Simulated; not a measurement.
Trial structure: Cl3Si (intended: SMILES Cl[Si](Cl)Cl), bond Cl1-Si2 stretched by 1.4 A.

```xyz
4

Cl     2.8132    -0.6590    -0.4904
Si    -0.3309     0.0783     0.6389
Cl    -1.6017    -1.3168    -0.0887
Cl    -0.8807     1.8974    -0.0597
```
Charge 0, spin multiplicity 2.

Question: Describe the outcome of relaxing it with PBE0/def2-TZVP, unrestricted.

Answer: After 11 energy evaluations the energy has fallen by 63.5 kcal/mol and the intended bonds are there. Against the start: Newly counted as bonds: Cl1–Si2 (3.42 → 2.04 Å). The end point (C3v): minimum.

Final geometry:
Bond lengths (Å): Cl1–Si2 2.043, Si2–Cl3 2.043, Si2–Cl4 2.043; angles (°): Cl1–Si2–Cl3 109.5, Cl1–Si2–Cl4 109.5, Cl3–Si2–Cl4 109.5.

At the end point <S²> = 0.75. Bonds are judged by distance (1.2 times the sum of covalent radii, 1.32 for bridging hydrogen, 1.5 where pieces are held stiffly; atoms across a flat four-ring of two O, N, S or halogen bridges, and doubly bridged s-block atoms, are not joined).
